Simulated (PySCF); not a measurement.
HCdFS (SMILES [F][Cd][SH]), singlet, at a GFN2-xTB geometry (such geometries of metal compounds can be far from the true shape) (core potentials on Cd).

PySCF was given this input:
```python
from pyscf import gto, scf, mcscf
import numpy

mol = gto.M(
    atom='''
Cd    0.27237785   -0.13884116    0.38956985
F    -0.36381088   -1.97634073    0.10467599
S    -0.61002898    1.37195062   -1.17925333
H    -0.03937530    2.50023252   -0.77338336
''',
    basis='def2-svp',
    ecp={'Cd': 'def2-svp'},
    verbose=3,
)

mf = scf.RHF(mol)
mf.kernel()
mc = mcscf.CASSCF(mf, 5, 4)
mc.fix_spin_(ss=0.0)
mc = mc.state_average_([0.5, 0.5])
mc.kernel()
```

Q: Predict the number of basis functions from SA2-CASSCF(4,5)/def2-SVP run with PySCF.

A: 68

Q: Predict the SCF-reference dipole moment from SA2-CASSCF(4,5)/def2-SVP.

A: 6.56 D
